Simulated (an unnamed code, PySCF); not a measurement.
Breaking the C4–H5 bond in CH4OPb (SMILES C[O][PbH]) (multiplicity 1 held, fragments rigid). Energies count from the point at 1.096 Å.
Geometry at that point (charge 0, multiplicity 1):
```xyz
7

Pb    -0.181    -0.246     0.340
H     -1.228    -0.742    -1.138
O      1.005     1.069    -0.779
C      0.897     1.349    -2.156
H      0.711     2.418    -2.306
H      1.837     1.100    -2.662
H      0.088     0.788    -2.639
```

Restricted levels (R-, RO-) in cc, def2 and unpolarised 6-31G sets keep to the state of the molecule at rest. U- levels take the lowest unrestricted solution at each point, which mixes spins at long bonds. Active spaces are followed from a long bond inwards. Curves can end on different states.

Correlated levels freeze the cores. Filled d and f shells under p-block atoms count as core. Rows in LANL2DZ carry no dispersion term and start afresh at each structure. LANL2DZ brings its own core potentials from Na on.

The values were computed with the unnamed code with Gaussian orbitals; PySCF for LANL2DZ rows.  In def2 rows elements past Kr take small-core potentials, without spin–orbit coupling.

```json
[
 {"level": "U-B3LYP/LANL2DZ", "energy at R = 3.508 Å (kJ/mol)": "433.9"},
 {"level": "U-wB97X-V/def2-TZVPP", "energy at R = 3.508 Å (kJ/mol)": "442.0"},
 {"level": "U-MP2/def2-TZVPP", "energy at R = 3.508 Å (kJ/mol)": "440.7"},
 {"level": "R-CCSD/def2-TZVPP", "energy at R = 3.508 Å (kJ/mol)": "510.0"},
 {"level": "U-CCSD/def2-TZVPP", "energy at R = 3.508 Å (kJ/mol)": "439.9"},
 {"level": "R-CCSD(T)/def2-TZVPP", "energy at R = 3.508 Å (kJ/mol)": "354.5"},
 {"level": "CASSCF(2,2)/def2-TZVPP", "energy at R = 3.508 Å (kJ/mol)": "[?]"},
 {"level": "FIC-MRCISD on CASSCF(2,2)/def2-TZVPP", "energy at R = 3.508 Å (kJ/mol)": "435.7"},
 {"level": "FIC-MRCISD+Q on CASSCF(2,2)/def2-TZVPP", "energy at R = 3.508 Å (kJ/mol)": "439.4"}
]
```

At this long bond restricted coupled cluster on a closed-shell reference breaks down: R-CCSD ends too high and R-CCSD(T) falls too low, so those two values show a failure of the method, not the bond's true energy.

Task: Fill in the missing entries.

Result: 
- CASSCF(2,2)/def2-TZVPP, energy at R = 3.508 Å (kJ/mol): 398.9

Doubts at one or more of the structures used: a spin-contaminated determinant (U-B3LYP/LANL2DZ, U-wB97X-V/def2-TZVPP, U-MP2/def2-TZVPP, U-CCSD/def2-TZVPP); other coupled-cluster roots lie near (R-CCSD/def2-TZVPP, R-CCSD(T)/def2-TZVPP); T1 above 0.05 (R-CCSD/def2-TZVPP, R-CCSD(T)/def2-TZVPP); a restricted determinant that unrestricted orbitals would lower (R-CCSD/def2-TZVPP, R-CCSD(T)/def2-TZVPP).
